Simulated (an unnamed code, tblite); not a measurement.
Spin states of Ru(C5H4Me)(CO)2(COMe) (C10H10O3Ru), formally d⁶, each relaxed with PBE-D4/def2-SVP in the unnamed code. Electronic energies in the gas phase.

In the def2 sets Ru takes a core potential; there is no spin–orbit coupling. The xTB rows come from tblite. B3LYP takes the VWN-RPA correlation. Correlated methods freeze 13 core orbitals; core or outer-core shells of Ru are correlated, in sets that lack core-valence functions. Single mean-field runs in def2-TZVP are fitted with def2-universal-jkfit.

Singlet geometry:

```csv
atom,x (Å),y (Å),z (Å)
Ru1,-0.0247,0.4091,-0.3070
C2,-1.4471,-0.8757,1.0357
C3,-1.9755,-0.4886,2.3844
C4,-2.0732,-0.6588,-0.2285
C5,-1.2613,-1.2651,-1.2631
C6,-0.1368,-1.8750,-0.6292
C7,-0.2184,-1.6047,0.7737
H8,-1.1573,-0.2243,3.0821
H9,-2.5385,-1.3328,2.8369
H10,-2.6627,0.3765,2.3172
H11,-3.0235,-0.1328,-0.3852
H12,-1.4807,-1.2795,-2.3366
H13,0.6787,-2.3975,-1.1420
H14,0.4907,-1.9474,1.5376
C15,0.7312,1.4144,1.0523
O16,1.1377,2.0138,1.9696
C17,-0.4641,1.9429,-1.2686
O18,-0.7690,2.9041,-1.8538
C19,1.7129,0.3750,-1.4748
C20,2.9681,1.0836,-0.9939
O21,1.6964,-0.2321,-2.5279
H22,3.7811,0.9753,-1.7391
H23,2.7487,2.1565,-0.8205
H24,3.2872,0.6630,-0.0190
```

Triplet geometry:

```csv
atom,x (Å),y (Å),z (Å)
Ru1,0.684,0.507,0.028
C2,-1.210,-0.246,1.382
C3,-1.033,-1.117,2.589
C4,-1.354,1.184,1.376
C5,-1.584,1.610,0.035
C6,-1.685,0.432,-0.793
C7,-1.467,-0.705,0.029
H8,-0.509,-2.060,2.338
H9,-2.020,-1.390,3.022
H10,-0.453,-0.601,3.379
H11,-1.213,1.838,2.245
H12,-1.707,2.646,-0.305
H13,-1.890,0.426,-1.872
H14,-1.482,-1.755,-0.291
C15,1.871,-0.859,0.322
O16,2.605,-1.749,0.519
C17,1.846,1.767,1.004
O18,2.846,2.366,1.126
C19,1.120,0.406,-1.955
C20,1.316,-0.822,-2.807
O21,1.214,1.550,-2.375
H22,1.462,-0.553,-3.871
H23,2.198,-1.380,-2.431
H24,0.443,-1.494,-2.690
```

Run but left out: HF/STO-3G (triplet: ⟨S²⟩ 2.43, where a pure state has 2.00).

Only these spin states were relaxed. A quintet, which d6 allows, wasn't run and may lie lower.

Second-order perturbation terms are unreliable where d shells bring near-degenerate states, and here MP2/def2-TZVP lies more than 0.4 eV from the median of the functionals without such a term.

```tsv
level	triplet − singlet (kJ/mol)	lowest of these	remarks
GFN2-xTB	209.5	singlet	–
HF/def2-TZVP	205.5	singlet	–
PBE-D4/def2-TZVP	211.9	singlet	–
r2SCAN-D4/def2-TZVP	219.2	singlet	–
B3LYP-D4/def2-TZVP	207.5	singlet	–
PBE0-D4/def2-TZVP	232.6	singlet	–
RPA@PBE/def2-TZVP	238.9	singlet	–
MP2/def2-TZVP	333.3	singlet	test for broken spin undecided (singlet)
```

| state | donor atoms | mean metal–ligand distance (Å) | range (Å) | Mulliken spin on the metal (PBE0) |
| --- | --- | --- | --- | --- |
| singlet | 8 | 2.169 | 1.85–2.34 | 0 |
| triplet | 8 | 2.290 | 1.83–2.54 | 1.04 |

⟨S²⟩ at PBE0-D4/def2-TZVP: singlet 0.00 (pure 0.00), triplet 2.02 (pure 2.00).

Change of the triplet − singlet gap on mixing in exact exchange, in kJ/mol: PBE to PBE0 (25 % exact exchange) 20.7.

The xTB methods have no spin-polarisation term.

Timing: 18 timed runs behind this (inputs of 24 atoms), on 1 to 2 threads of AMD EPYC 7R13, plus one NVIDIA H100 GPU for 16 of the runs. Of these: PBE0-D4/def2-TZVP single point in the unnamed code (2 runs), 2.8 to 4.3 s each on one NVIDIA H100 GPU, with 2 threads; PBE-D4/def2-TZVP single point in the unnamed code (2 runs), 3.5 to 4.5 s each on one NVIDIA H100 GPU, with 2 threads; r2SCAN-D4/def2-TZVP single point in the unnamed code (2 runs), 4.5 to 4.6 s each on one NVIDIA H100 GPU, with 2 threads; MP2/def2-TZVP single point in the unnamed code (2 runs), 3.8 to 5.5 s each on one NVIDIA H100 GPU, with 2 threads; PBE-D4/def2-SVP relaxation in the unnamed code (2 runs), 16 s to 2.4 min each on one NVIDIA H100 GPU, with 2 threads. The hosts and some GPUs were shared, and the unnamed code was a development build.
